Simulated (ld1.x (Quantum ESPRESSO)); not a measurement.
## Transferability test, PAW potential for curium

```json
{
 "Element": "curium",
 "Generator": "ld1.x (Quantum ESPRESSO) 7.5",
 "Type": "PAW",
 "Functional": "LDA (PZ)",
 "Relativity": "scalar-relativistic",
 "Frozen core": "[Xe] 4f14 5d10",
 "Valence charge": "18",
 "Reference configuration": "5f7 6s2 6p6 6d1 7s2 7p0",
 "Partial waves": "6s (bound): rcut 1.75, rcutus 2.35 bohr; 7s (bound): rcut 1.75, rcutus 2.35 bohr; 6p (bound): rcut 2.30, rcutus 2.70 bohr; 7p (bound, empty): rcut 2.30, rcutus 2.70 bohr; 6d (bound): rcut 2.55, rcutus 3.15 bohr; 6d channel at 2.95 Ry: rcut 2.55, rcutus 3.15 bohr; 5f (bound): rcut 1.20, rcutus 1.55 bohr; 5f channel at 1.45 Ry: rcut 1.20, rcutus 1.55 bohr",
 "Local potential": "all-electron potential smoothed inside 2.25 bohr (lloc = -1)",
 "Core correction": "Bessel-smoothed model core inside 1.55 bohr",
 "Augmentation charge": "PSQ, radius 1.35 bohr"
}
```

Energies are relative to the spin-unpolarised reference configuration 5f7 6s2 6p6 6d1 7s2 7p0; without spin polarisation the order of configurations can differ from experiment. Not all tests gave a result: test run stopped at test 5 of 9 (negative rho).

Its overlap operator is not positive definite in a basis up to 400 Ry (lowest eigenvalue p -0.09), so the file is unfit for use: the generalised eigenproblem breaks down once the basis is large enough, and its test numbers describe a broken file.

```tsv
valence configuration	charge	ΔE all-electron (eV)	error AE − PS (meV)
5f7 6s2 6p6 6d1 7s1 7p0	+1	7.386	-4.0
5f7 6s2 6p6 6d1 7s0 7p0	+2	20.532	-9.3
5f7 6s2 6p6 6d0 7s0 7p0	+3	39.526	-19
5f8 6s2 6p6 6d1 7s0 7p0	+1	5.914	+143
```

Levels in the configuration 5f7 6s2 6p6 6d0 7s0 7p0:

| level | all-electron (eV) | pseudo (eV) |
| --- | --- | --- |
| 5f | -30.949 | -30.947 |
| 6s | -80.450 | -80.401 |
| 6p | -49.931 | -49.931 |

The ghost test of this file was not conclusive.

The calculation behind this took 4 s on one thread (processor not recorded).
